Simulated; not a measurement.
A short molecular-dynamics run on CH4Cl2MoO3 (`C[O][Mo](=[O])([OH])([Cl])[Cl]`).

```yaml
crystal:
  periodic: [false, false, false]
  atoms:
    - {symbol: C, position_ang: [0.273648, -1.831853, 0.617122]}
    - {symbol: O, position_ang: [-0.553796, -0.941058, -0.064938]}
    - {symbol: Mo, position_ang: [-0.545454, 0.841244, -0.515867]}
    - {symbol: O, position_ang: [-1.969233, 0.950015, -1.339725]}
    - {symbol: O, position_ang: [0.034702, 2.606832, -0.652149]}
    - {symbol: Cl, position_ang: [-0.761232, 1.233707, 1.756794]}
    - {symbol: Cl, position_ang: [1.265796, 0.300833, -1.858361]}
    - {symbol: H, position_ang: [1.250372, -1.875296, 0.122327]}
    - {symbol: H, position_ang: [-0.189910, -2.819624, 0.609728]}
    - {symbol: H, position_ang: [0.405858, -1.490383, 1.649894]}
    - {symbol: H, position_ang: [0.854649, 2.968484, -0.304326]}
basis:
  gaussian: {orbitals: def2-SVP}
hamiltonian: {xc: {name: revPBE}}
md: {timestep: 0.5 fs, n_steps: 20, ensemble: nve, temperature: 700, initial_velocities: maxwell_boltzmann, seed: 48}
```

```sh
$ dft run in.yaml --threads 2 --pin off --events-out ev --progress --plain --max-ram 32768MiB --backend cpu
```

```tsv
step	time (fs)	potential energy (eV)	kinetic (eV)	T (K)	conserved (eV)
0	0.0	-34131.3636	0.8143	700	-34130.5493
1	0.5	-34131.3701	0.8206	705	-34130.5495
2	1.0	-34131.3576	0.8083	695	-34130.5493
3	1.5	-34131.3290	0.7801	671	-34130.5489
4	2.0	-34131.2908	0.7423	638	-34130.5484
5	2.5	-34131.2506	0.7025	604	-34130.5480
6	3.0	-34131.2149	0.6672	573	-34130.5478
7	3.5	-34131.1881	0.6404	551	-34130.5477
8	4.0	-34131.1717	0.6239	536	-34130.5478
9	4.5	-34131.1643	0.6163	530	-34130.5480
10	5.0	-34131.1620	0.6137	528	-34130.5483
11	5.5	-34131.1594	0.6107	525	-34130.5487
12	6.0	-34131.1513	0.6026	518	-34130.5488
13	6.5	-34131.1362	0.5876	505	-34130.5485
14	7.0	-34131.1170	0.5689	489	-34130.5481
15	7.5	-34131.1005	0.5529	475	-34130.5476
16	8.0	-34131.0934	0.5459	469	-34130.5475
17	8.5	-34131.0971	0.5493	472	-34130.5478
18	9.0	-34131.1076	0.5593	481	-34130.5483
19	9.5	-34131.1179	0.5692	489	-34130.5487
20	10.0	-34131.1223	0.5735	493	-34130.5488
```

Velocities are drawn at the set temperature; a run this short doesn't reach equilibrium.

Frames (Å, forces in eV/Å):

```xyz
11
time=0.0 fs
C     0.274   -1.832    0.617   -0.130   -0.006   -0.068
O    -0.554   -0.941   -0.065   -0.296   -0.743    0.027
Mo   -0.545    0.841   -0.516    0.863    0.207    0.427
O    -1.969    0.950   -1.340   -1.568    0.132   -0.910
O     0.035    2.607   -0.652   -0.393    0.640   -0.374
Cl   -0.761    1.234    1.757   -0.092    0.131    0.721
Cl    1.266    0.301   -1.858    0.560   -0.172   -0.446
H     1.250   -1.875    0.122    0.548   -0.055   -0.245
H    -0.190   -2.820    0.610   -0.219   -0.595    0.029
H     0.406   -1.490    1.650    0.094    0.151    0.576
H     0.855    2.968   -0.304    0.633    0.309    0.263
11
time=0.5 fs
C     0.277   -1.835    0.614   -0.208    0.482    0.420
O    -0.558   -0.939   -0.065   -0.172   -0.906    0.094
Mo   -0.544    0.841   -0.516    0.642    0.196    0.290
O    -1.974    0.948   -1.337   -1.375    0.133   -0.815
O     0.037    2.603   -0.653    0.157    0.976   -0.113
Cl   -0.763    1.234    1.755   -0.085    0.140    0.745
Cl    1.266    0.302   -1.858    0.570   -0.194   -0.458
H     1.248   -1.877    0.113    0.551   -0.111   -0.254
H    -0.202   -2.810    0.633   -0.243   -0.764   -0.030
H     0.413   -1.479    1.658    0.086    0.009    0.105
H     0.850    2.989   -0.279    0.077    0.038    0.016
11
time=1.0 fs
C     0.280   -1.838    0.612   -0.281    0.872    0.843
O    -0.561   -0.937   -0.065   -0.048   -1.065    0.160
Mo   -0.543    0.842   -0.516    0.411    0.186    0.148
O    -1.979    0.946   -1.335   -1.171    0.133   -0.714
O     0.040    2.600   -0.654    0.683    1.333    0.174
Cl   -0.764    1.234    1.754   -0.078    0.150    0.767
Cl    1.266    0.302   -1.858    0.579   -0.216   -0.468
H     1.248   -1.879    0.102    0.508   -0.163   -0.238
H    -0.215   -2.802    0.656   -0.226   -0.845   -0.085
H     0.419   -1.467    1.667    0.078   -0.130   -0.328
H     0.846    3.009   -0.254   -0.455   -0.255   -0.258
11
time=1.5 fs
C     0.282   -1.840    0.609   -0.359    1.142    1.181
O    -0.565   -0.936   -0.065    0.075   -1.217    0.223
Mo   -0.542    0.842   -0.515    0.172    0.177    0.004
O    -1.984    0.944   -1.332   -0.959    0.133   -0.610
O     0.042    2.597   -0.654    1.118    1.671    0.450
Cl   -0.765    1.234    1.752   -0.070    0.159    0.787
Cl    1.266    0.303   -1.859    0.586   -0.237   -0.478
H     1.248   -1.882    0.091    0.419   -0.211   -0.198
H    -0.229   -2.795    0.680   -0.161   -0.831   -0.140
H     0.426   -1.456    1.674    0.073   -0.255   -0.699
H     0.840    3.029   -0.230   -0.895   -0.532   -0.521
11
time=2.0 fs
C     0.285   -1.843    0.607   -0.450    1.292    1.431
O    -0.569   -0.934   -0.065    0.194   -1.357    0.281
Mo   -0.540    0.842   -0.515   -0.071    0.167   -0.142
O    -1.989    0.942   -1.330   -0.741    0.133   -0.504
O     0.045    2.594   -0.655    1.431    1.959    0.691
Cl   -0.767    1.235    1.751   -0.063    0.168    0.805
Cl    1.266    0.304   -1.859    0.592   -0.257   -0.486
H     1.250   -1.885    0.080    0.294   -0.253   -0.136
H    -0.242   -2.791    0.702   -0.048   -0.729   -0.202
H     0.434   -1.445    1.680    0.073   -0.358   -0.993
H     0.832    3.048   -0.207   -1.212   -0.767   -0.747
11
time=2.5 fs
C     0.288   -1.845    0.605   -0.553    1.336    1.601
O    -0.573   -0.933   -0.065    0.309   -1.483    0.334
Mo   -0.539    0.842   -0.515   -0.316    0.156   -0.287
O    -1.995    0.940   -1.328   -0.519    0.134   -0.396
O     0.048    2.592   -0.655    1.615    2.181    0.880
Cl   -0.768    1.235    1.749   -0.056    0.178    0.822
Cl    1.267    0.305   -1.859    0.596   -0.275   -0.493
H     1.252   -1.888    0.068    0.143   -0.289   -0.059
H    -0.256   -2.789    0.725    0.103   -0.560   -0.273
H     0.441   -1.435    1.684    0.078   -0.437   -1.207
H     0.822    3.064   -0.186   -1.400   -0.941   -0.920
11
time=3.0 fs
C     0.291   -1.847    0.603   -0.665    1.300    1.697
O    -0.576   -0.932   -0.065    0.417   -1.592    0.378
Mo   -0.538    0.842   -0.515   -0.560    0.143   -0.431
O    -2.000    0.938   -1.326   -0.296    0.135   -0.289
O     0.051    2.590   -0.656    1.673    2.325    1.006
Cl   -0.770    1.235    1.748   -0.049    0.188    0.836
Cl    1.267    0.305   -1.859    0.598   -0.293   -0.498
H     1.255   -1.893    0.056   -0.022   -0.317    0.027
H    -0.270   -2.788    0.746    0.279   -0.352   -0.354
H     0.449   -1.427    1.685    0.088   -0.492   -1.343
H     0.808    3.079   -0.167   -1.461   -1.046   -1.029
11
time=3.5 fs
C     0.293   -1.849    0.602   -0.780    1.210    1.727
O    -0.580   -0.932   -0.064    0.516   -1.682    0.414
Mo   -0.537    0.843   -0.515   -0.801    0.126   -0.572
O    -2.006    0.936   -1.324   -0.073    0.136   -0.183
O     0.055    2.588   -0.656    1.612    2.384    1.062
Cl   -0.771    1.235    1.747   -0.042    0.198    0.849
Cl    1.267    0.306   -1.859    0.597   -0.309   -0.502
H     1.257   -1.898    0.044   -0.188   -0.337    0.116
H    -0.283   -2.788    0.767    0.461   -0.133   -0.441
H     0.457   -1.419    1.682    0.103   -0.520   -1.403
H     0.791    3.091   -0.150   -1.406   -1.074   -1.066
11
time=4.0 fs
C     0.295   -1.850    0.601   -0.893    1.087    1.694
O    -0.583   -0.931   -0.064    0.606   -1.751    0.441
Mo   -0.535    0.843   -0.515   -1.034    0.105   -0.709
O    -2.011    0.934   -1.322    0.147    0.138   -0.079
O     0.058    2.586   -0.656    1.441    2.350    1.040
Cl   -0.773    1.236    1.746   -0.035    0.209    0.859
Cl    1.267    0.307   -1.859    0.595   -0.323   -0.505
H     1.260   -1.904    0.033   -0.344   -0.351    0.200
H    -0.295   -2.788    0.787    0.635    0.074   -0.529
H     0.465   -1.413    1.676    0.124   -0.521   -1.389
H     0.770    3.100   -0.136   -1.240   -1.018   -1.023
11
time=4.5 fs
C     0.298   -1.852    0.601   -1.001    0.950    1.598
O    -0.587   -0.931   -0.064    0.685   -1.800    0.459
Mo   -0.534    0.843   -0.515   -1.259    0.080   -0.841
O    -2.017    0.932   -1.320    0.362    0.141    0.021
O     0.062    2.585   -0.656    1.167    2.219    0.931
Cl   -0.774    1.236    1.744   -0.028    0.220    0.867
Cl    1.268    0.307   -1.860    0.590   -0.336   -0.506
H     1.261   -1.910    0.022   -0.481   -0.358    0.275
H    -0.305   -2.788    0.805    0.788    0.251   -0.611
H     0.473   -1.407    1.667    0.151   -0.494   -1.302
H     0.746    3.107   -0.124   -0.974   -0.873   -0.892
11
time=5.0 fs
C     0.300   -1.853    0.600   -1.100    0.807    1.438
O    -0.590   -0.931   -0.063    0.753   -1.828    0.468
Mo   -0.533    0.843   -0.515   -1.473    0.051   -0.966
O    -2.022    0.930   -1.318    0.571    0.145    0.117
O     0.066    2.584   -0.656    0.803    1.986    0.731
Cl   -0.775    1.236    1.743   -0.021    0.232    0.873
Cl    1.268    0.308   -1.860    0.583   -0.347   -0.506
H     1.261   -1.918    0.011   -0.593   -0.359    0.336
H    -0.314   -2.787    0.822    0.909    0.387   -0.683
H     0.482   -1.404    1.655    0.186   -0.437   -1.142
H     0.720    3.112   -0.115   -0.619   -0.636   -0.667
11
time=5.5 fs
C     0.301   -1.854    0.600   -1.193    0.663    1.213
O    -0.593   -0.931   -0.063    0.811   -1.837    0.470
Mo   -0.532    0.844   -0.514   -1.673    0.016   -1.082
O    -2.027    0.928   -1.316    0.772    0.149    0.208
O     0.071    2.584   -0.656    0.371    1.660    0.440
Cl   -0.777    1.236    1.742   -0.014    0.244    0.876
Cl    1.269    0.309   -1.860    0.573   -0.357   -0.505
H     1.260   -1.926    0.002   -0.673   -0.355    0.378
H    -0.320   -2.786    0.838    0.994    0.477   -0.740
H     0.491   -1.401    1.640    0.231   -0.348   -0.909
H     0.693    3.115   -0.107   -0.198   -0.311   -0.351
11
time=6.0 fs
C     0.303   -1.854    0.600   -1.281    0.522    0.925
O    -0.597   -0.932   -0.062    0.858   -1.828    0.465
Mo   -0.531    0.844   -0.514   -1.860   -0.023   -1.189
O    -2.033    0.926   -1.314    0.963    0.155    0.292
O     0.075    2.583   -0.655   -0.090    1.262    0.080
Cl   -0.778    1.237    1.741   -0.007    0.256    0.878
Cl    1.269    0.309   -1.861    0.562   -0.365   -0.502
H     1.257   -1.936   -0.007   -0.720   -0.348    0.401
H    -0.324   -2.783    0.851    1.037    0.519   -0.777
H     0.500   -1.399    1.622    0.288   -0.227   -0.607
H     0.665    3.118   -0.100    0.249    0.077    0.035
11
time=6.5 fs
C     0.304   -1.855    0.601   -1.363    0.388    0.581
O    -0.600   -0.933   -0.062    0.895   -1.802    0.454
Mo   -0.530    0.844   -0.514   -2.030   -0.067   -1.286
O    -2.038    0.924   -1.312    1.143    0.160    0.371
O     0.079    2.583   -0.655   -0.520    0.843   -0.306
Cl   -0.780    1.237    1.741   -0.001    0.267    0.878
Cl    1.270    0.310   -1.861    0.550   -0.371   -0.500
H     1.252   -1.946   -0.015   -0.732   -0.337    0.401
H    -0.325   -2.779    0.863    1.039    0.511   -0.792
H     0.511   -1.397    1.604    0.356   -0.076   -0.246
H     0.637    3.121   -0.093    0.664    0.483    0.445
11
time=7.0 fs
C     0.305   -1.856    0.601   -1.439    0.271    0.198
O    -0.602   -0.934   -0.061    0.923   -1.763    0.439
Mo   -0.529    0.844   -0.514   -2.185   -0.115   -1.372
O    -2.043    0.922   -1.310    1.310    0.166    0.441
O     0.083    2.584   -0.655   -0.849    0.474   -0.644
Cl   -0.781    1.238    1.740    0.005    0.279    0.877
Cl    1.270    0.310   -1.862    0.535   -0.377   -0.496
H     1.246   -1.957   -0.022   -0.710   -0.324    0.378
H    -0.324   -2.774    0.873    0.997    0.455   -0.783
H     0.522   -1.396    1.585    0.436    0.099    0.153
H     0.611    3.125   -0.085    0.977    0.835    0.807
11
time=7.5 fs
C     0.306   -1.856    0.602   -1.505    0.185   -0.191
O    -0.605   -0.935   -0.060    0.943   -1.712    0.422
Mo   -0.528    0.845   -0.515   -2.323   -0.165   -1.445
O    -2.047    0.921   -1.308    1.463    0.173    0.505
O     0.087    2.584   -0.654   -1.016    0.237   -0.852
Cl   -0.783    1.238    1.739    0.011    0.289    0.874
Cl    1.271    0.311   -1.862    0.520   -0.382   -0.492
H     1.238   -1.968   -0.028   -0.654   -0.310    0.331
H    -0.321   -2.767    0.881    0.912    0.351   -0.746
H     0.534   -1.394    1.566    0.521    0.282    0.558
H     0.588    3.131   -0.074    1.127    1.052    1.037
11
time=8.0 fs
C     0.306   -1.857    0.603   -1.549    0.153   -0.547
O    -0.608   -0.937   -0.059    0.957   -1.652    0.402
Mo   -0.527    0.845   -0.515   -2.445   -0.218   -1.507
O    -2.052    0.919   -1.305    1.603    0.179    0.561
O     0.091    2.584   -0.654   -0.998    0.189   -0.866
Cl   -0.784    1.238    1.738    0.016    0.298    0.871
Cl    1.272    0.311   -1.863    0.504   -0.386   -0.488
H     1.228   -1.981   -0.033   -0.567   -0.295    0.262
H    -0.315   -2.760    0.887    0.785    0.202   -0.682
H     0.548   -1.392    1.548    0.604    0.453    0.925
H     0.567    3.139   -0.062    1.090    1.079    1.069
11
time=8.5 fs
C     0.306   -1.857    0.603   -1.558    0.196   -0.823
O    -0.610   -0.939   -0.059    0.965   -1.586    0.381
Mo   -0.526    0.845   -0.515   -2.550   -0.271   -1.556
O    -2.056    0.917   -1.303    1.729    0.185    0.609
O     0.095    2.584   -0.654   -0.818    0.341   -0.672
Cl   -0.785    1.239    1.738    0.021    0.306    0.867
Cl    1.272    0.312   -1.863    0.488   -0.389   -0.484
H     1.217   -1.994   -0.037   -0.455   -0.280    0.173
H    -0.308   -2.753    0.892    0.618    0.010   -0.591
H     0.563   -1.389    1.533    0.670    0.585    1.204
H     0.549    3.150   -0.047    0.892    0.903    0.891
11
time=9.0 fs
C     0.306   -1.857    0.603   -1.517    0.334   -0.979
O    -0.612   -0.941   -0.058    0.967   -1.514    0.360
Mo   -0.525    0.845   -0.515   -2.638   -0.324   -1.592
O    -2.060    0.915   -1.300    1.840    0.192    0.650
O     0.099    2.584   -0.654   -0.541    0.648   -0.314
Cl   -0.787    1.239    1.737    0.025    0.312    0.862
Cl    1.273    0.312   -1.864    0.470   -0.391   -0.479
H     1.205   -2.008   -0.041   -0.323   -0.264    0.068
H    -0.299   -2.745    0.895    0.418   -0.216   -0.473
H     0.580   -1.384    1.520    0.703    0.653    1.353
H     0.533    3.163   -0.029    0.596    0.569    0.544
11
time=9.5 fs
C     0.305   -1.858    0.603   -1.414    0.571   -0.994
O    -0.615   -0.943   -0.057    0.966   -1.438    0.339
Mo   -0.525    0.845   -0.515   -2.710   -0.373   -1.616
O    -2.064    0.914   -1.298    1.937    0.198    0.684
O     0.102    2.585   -0.654   -0.240    1.035    0.135
Cl   -0.788    1.240    1.736    0.030    0.317    0.856
Cl    1.274    0.313   -1.864    0.452   -0.392   -0.474
H     1.192   -2.022   -0.045   -0.179   -0.247   -0.047
H    -0.289   -2.738    0.897    0.196   -0.462   -0.334
H     0.598   -1.378    1.511    0.689    0.641    1.348
H     0.518    3.178   -0.011    0.275    0.151    0.104
11
time=10.0 fs
C     0.304   -1.858    0.603   -1.248    0.887   -0.875
O    -0.617   -0.946   -0.056    0.961   -1.360    0.318
Mo   -0.524    0.846   -0.515   -2.766   -0.418   -1.629
O    -2.067    0.912   -1.295    2.021    0.204    0.710
O     0.106    2.585   -0.655    0.028    1.425    0.593
Cl   -0.790    1.240    1.736    0.034    0.320    0.848
Cl    1.275    0.313   -1.865    0.433   -0.393   -0.468
H     1.179   -2.037   -0.049   -0.035   -0.226   -0.162
H    -0.279   -2.732    0.898   -0.034   -0.710   -0.181
H     0.618   -1.370    1.505    0.621    0.546    1.194
H     0.504    3.193    0.008   -0.014   -0.276   -0.348
```

Hardware: 2 threads of an AMD EPYC 7R13 on a shared host. Wall time 73 s, peak host memory 0.25 GiB.
